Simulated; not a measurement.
The americium ion Am2+, 93 electrons, occupied as [Rn] 5f6 7s1 (not the ground configuration). Calculated with a radial shooting solver on a logarithmic mesh with Libxc functionals: scalar-relativistic Kohn-Sham, PBE, spin-unpolarised, spherical densities, finite nucleus; Fermi nuclear charge, rms radius 5.9048 fm. Some entries of the table are withheld. Estimate them.

| orbital | occ. | eigenvalue (hartree) | r(max) (bohr) |
|---|---|---|---|
| 1s | 2 | -4609.082 | 0.007663 |
| 2s | 2 | -873.1703 | 0.04596 |
| 2p | 6 | -717.6941 | 0.03962 |
| 3s | 2 | -223.2828 | 0.1303 |
| 3p | 6 | -180.4332 | 0.1339 |
| 3d | 10 | -144.9498 | 0.1096 |
| 4s | 2 | -58.47267 | (1) |
| 4p | 6 | -44.48538 | 0.3111 |
| 4d | 10 | -30.99922 | (2) |
| 4f | 14 | -16.93881 | 0.2708 |
| 5s | 2 | -13.68821 | 0.5968 |
| 5p | 6 | -9.29037 | (3) |
| 5d | 10 | -4.81459 | 0.7462 |
| 6s | 2 | -2.54530 | (4) |
| 6p | 6 | -1.48906 | 1.509 |
| 5f | 6 | -0.78179 | 0.9466 |
| 7s | 1 | -0.60364 | 3.006 |

Answer. 
(1) 4s r(max) (bohr): 0.2897
(2) 4d r(max) (bohr): 0.3138
(3) 5p r(max) (bohr): 0.6644
(4) 6s r(max) (bohr): 1.259

The run behind this needed 0.14 s of wall time on one thread (processor not recorded).
